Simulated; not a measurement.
Ra2+, configuration [Rn]. All-electron calculation, non-relativistic Kohn-Sham, LDA (Slater exchange, Perdew-Wang correlation), spin-polarised, spherical densities, point nucleus; relativity is left out, which matters for an element this heavy. Program: a radial shooting solver on a logarithmic mesh with Libxc functionals. Some entries of the table are withheld. Estimate them.

orbital,occ.,eigenvalue (Ry),<1/r> (bohr^-1)
1s,2,(1),87.40
2s,2,-1155.052,20.68
2p,6,(2),20.73
3s,2,-286.1135,(3)
3p,6,(4),(5)
3d,10,-231.4617,8.014
4s,2,-69.89921,3.629
4p,6,(6),3.551
4d,10,-45.26418,3.392
4f,14,-23.21006,3.131
5s,2,-15.12366,1.643
5p,6,-11.93945,1.549
5d,10,-6.48366,1.333
6s,2,-2.93483,0.6884
6p,6,-2.09254,0.6037

Answer. 
(1) 1s eigenvalue (Ry): -6726.323
(2) 2p eigenvalue (Ry): -1115.876
(3) 3s <1/r> (bohr^-1): 8.103
(4) 3p eigenvalue (Ry): -267.0952
(5) 3p <1/r> (bohr^-1): 8.068
(6) 4p eigenvalue (Ry): -61.29036

Timing: the calculation behind this took 0.32 s of wall time on one thread (processor not recorded).
